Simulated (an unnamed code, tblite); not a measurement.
Removing an electron: Ga(SbMe3)Me3 (C6H18GaSb). Charge 0, multiplicity 1. Geometry: PBE-D4/def2-SVP. The unnamed code, gas phase; energy differences of separate SCF runs; the oxidised species was run as a doublet alone.

```csv
atom,x (Å),y (Å),z (Å)
Ga1,0.775,0.357,1.624
Sb2,-0.443,-0.212,-0.900
C3,0.356,0.758,-2.677
C4,-0.473,-2.254,-1.654
C5,-2.545,0.261,-1.214
H6,-0.213,0.454,-3.577
H7,1.419,0.475,-2.795
H8,0.291,1.856,-2.547
H9,0.567,-2.624,-1.731
H10,-1.027,-2.893,-0.940
H11,-0.959,-2.295,-2.648
H12,-3.153,-0.300,-0.478
H13,-2.698,1.345,-1.052
H14,-2.856,-0.012,-2.241
C15,0.675,2.360,1.509
H16,1.098,2.804,2.435
H17,-0.370,2.724,1.420
H18,1.260,2.761,0.656
C19,2.543,-0.526,1.264
H20,3.210,-0.387,2.142
H21,3.062,-0.085,0.387
H22,2.440,-1.618,1.098
C23,-0.548,-0.598,2.793
H24,-0.607,-1.681,2.561
H25,-1.567,-0.166,2.711
H26,-0.237,-0.506,3.856
```

In the def2 sets Sb takes a core potential; there is no spin–orbit coupling. The xTB rows come from tblite. HOMO above LUMO, or a gap near zero within one spin, warns that the state may not be the lowest or that an electron is smeared out.

```tsv
level	−HOMO (eV)	vertical IE (eV)	−LUMO (eV)	HOMO–LUMO gap (eV)	remarks
GFN1-xTB	10.79	13.13	5.65	5.14	–
GFN2-xTB	9.89	12.18	5.08	4.80	–
PBE-D4/def2-TZVP	5.69	8.10	0.86	4.83	gap within one spin near zero (+1 doublet)
B97M-V/def2-TZVP	5.98	8.28	0.79	5.20	gap within one spin near zero (+1 doublet)
PBE0-D4/def2-TZVP	6.88	8.46	0.11	6.77	–
```

Relaxing the oxidised species (PBE-D4/def2-SVP) changes its energy by -0.56 eV at PBE-D4/def2-TZVP, so the adiabatic ionisation energy to this nearest minimum is 7.54 eV. At PBE0-D4/def2-TZVP it is 7.56 eV.    Raw xTB energy differences between charge states are shifted by several eV; the methods need an empirical correction for them.

Wall time of the runs with 26 atoms in the input: PBE-D4/def2-TZVP single point in the unnamed code (3 runs), 8.5 to 18 s each on 4 threads; PBE0-D4/def2-TZVP single point in the unnamed code (2 runs), 31 to 53 s each on 4 threads; B97M-V/def2-TZVP single point in the unnamed code (2 runs), 37 to 74 s each on 4 threads. They ran on Arm Neoverse V2. Each time covers all that its run computed. The hosts were shared, and the unnamed code was a development build.
